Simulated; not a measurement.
Results of a calculation; reference values are marked as such.
All-electron atom: Fm XXXV in [Kr] 4d10 4f14 5s2 5p4.

Code: a radial shooting solver on a logarithmic mesh with Libxc functionals. Model: scalar-relativistic Kohn-Sham, LB94 model potential, spin-polarised, spherical densities, finite nucleus; open shells are filled with parallel spins first (spin-orbit coupling, left out, can overturn this in heavy ions); Fermi nuclear charge, rms radius 5.89 fm (estimated from 0.836 A^(1/3) + 0.57 fm).

Energy parts (eV):
part                   energy
kinetic            1141240.23
electron-nucleus  -2324005.91
Hartree             266945.00
(The LB94 potential has no energy functional, so no total or exchange-correlation energy is given.)

Orbitals (lengths in bohr, moments of r in powers of bohr; <r^-3> diverges for s and p1/2):
orbital  occ.  eigenvalue (eV)  <1/r>  <r^-3>      <r>
1s up       1        -144086.8  143.9       -  0.01198
1s down     1        -144086.7  143.9       -  0.01198
2s up       1        -28749.51  34.00       -  0.05023
2s down     1        -28748.96  34.00       -  0.05023
2p up       3        -23329.27  26.96   68760  0.04802
2p down     3        -23328.54  26.96   68760  0.04802
3s up       1        -8243.736  12.43       -   0.1298
3s down     1        -8243.143  12.43       -   0.1298
3p up       3        -6766.450  10.49   17290   0.1359
3p down     3        -6765.894  10.49   17290   0.1359
3d up       5        -5648.491  9.630    1769   0.1241
3d down     5        -5648.039  9.630    1769   0.1241
4s up       1        -2949.827  5.479       -   0.2774
4s down     1        -2949.271  5.477       -   0.2775
4p up       3        -2465.464  4.716    4822   0.3015
4p down     3        -2465.202  4.713    4816   0.3017
4d up       5        -2037.067  4.277   462.4   0.3096
4d down     5        -2037.012  4.274   461.8   0.3097
4f up       7        -1608.136  3.967   109.2   0.2954
4f down     7        -1608.042  3.965   109.1   0.2956
5s up       1        -1405.064  2.737       -   0.5298
5s down     1        -1405.038  2.745       -   0.5287
5p up       3        -1226.502  2.414    1595   0.5797
5p down     1        -1225.490  2.423    1611   0.5783
5d up       0        -1054.754  2.186   151.1   0.6204
5d down     0        -1053.138  2.196   152.8   0.6188
6s up       0        -835.8756  1.648       -   0.8730
6s down     0        -833.6178  1.644       -   0.8739

The highest occupied level is 5p down at -1225.5 eV. For comparison, the ionisation energy in NIST's Atomic Spectra Database is 1190 eV (theoretical). In exact Kohn-Sham theory the highest level is minus the ionisation energy, but local and semilocal functionals leave it too shallow, through self-interaction and a potential that decays too fast; potentials with the right tail come closer. Spin moment in Bohr magnetons: 2. Summed over all electrons, <r^2> = 5.795 bohr^2, which gives a Langevin (diamagnetic) susceptibility term of -4.59 x 10^-6 cm^3/mol. The spin density at the nucleus is -90.2 e/bohr^3 (1s -39.9, 2s 42.0, 3s 19.9, 4s 33.7, 5s -146.0). The density falls to 0.001 e/bohr^3 at r = 1.30 bohr. The electron density at the nucleus is 1.371e+07 e/bohr^3 (large components only).

The run behind this took 0.26 s of wall time on one thread (processor not recorded).
